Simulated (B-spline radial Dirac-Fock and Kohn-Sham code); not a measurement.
# Photoelectron lines of U²⁺ at 4460 eV

System: U²⁺ in the configuration [Rn] 5f4.

The run's input, task.json:

```json
{"items": [{
  "Z": 92,
  "q": 2,
  "cfg": [[1, 0, 2], [2, 0, 2], [2, 1, 6], [3, 0, 2], [3, 1, 6], [3, 2, 10], [4, 0, 2], [4, 1, 6], [4, 2, 10], [4, 3, 14], [5, 0, 2], [5, 1, 6], [5, 2, 10], [5, 3, 4], [6, 0, 2], [6, 1, 6]],
  "A": 238,
  "rrms": 5.8571,
  "do": ["binding", "quiet", "photo"],
  "hv": [40.7, 197.0, 217.0, 262.0, 343.0, 409.0, 536.0, 896.0, 2050.0, 4460.0, 5380.0, 6880.0, 12300.0, 13600.0, 16400.0, 18800.0, 27600.0, 30000.0, 33800.0, 66400.0, 67800.0, 91700.0, 109000.0, 126000.0]
}]}
```

Launch: `python xray_run.py task.json out`

The computed values come from a radial B-spline solver: a relativistic central-field model (Hartree-Slater potential of the initial state, Latter tail, multipole expansion of the photon field, Dirac-Fock thresholds). The asymmetry parameter β is from the dipole term alone. Kinetic energies are from the vacuum level. Open shells are spread statistically over j, without multiplet splitting.

```csv
subshell,electrons,binding (eV),kinetic (eV),σ (kb),β
M3 (3p3/2),4,4324.6,135.4,68.9,0.46
M4 (3d3/2),4,3744.6,715.4,116,0.71
M5 (3d5/2),6,3568.6,891.4,?,?
N1 (4s),2,1463.5,2996.5,6.44,1.77
N2 (4p1/2),2,1297.1,3162.9,8.21,1.65
N3 (4p3/2),4,1065.9,3394.1,19.3,1.64
N4 (4d3/2),4,799.9,3660.1,20.1,1.38
N5 (4d5/2),6,757.4,3702.6,27.3,1.36
N6 (4f5/2),6,405.7,4054.3,8.96,1.04
N7 (4f7/2),8,395.0,4065.0,11.0,1.01
O1 (5s),2,342.1,4117.9,1.79,1.79
O2 (5p1/2),2,275.6,4184.4,2.10,1.72
O3 (5p3/2),4,221.9,4238.1,4.60,1.70
O4 (5d3/2),4,121.6,4338.4,3.74,1.44
O5 (5d5/2),6,113.6,4346.4,5.01,1.39
O6 (5f5/2),1.71,16.63,4443.4,0.216,1.05
O7 (5f7/2),2.29,15.94,4444.1,0.259,1.01
P1 (6s),2,65.70,4394.3,0.366,1.80
P2 (6p1/2),2,44.87,4415.1,0.362,1.73
P3 (6p3/2),4,35.95,4424.1,0.719,1.71
```

**Question.** What are σ and β for M5 (3d5/2)?

**Answer.** σ = 158 kb, the largest of all subshells and 34 % of the total, and β = 0.94.

Run: 7.7 s of CPU time on 1 thread of Intel(R) Xeon(R) 6975P-C (shared host), peak memory 0.53 GiB.
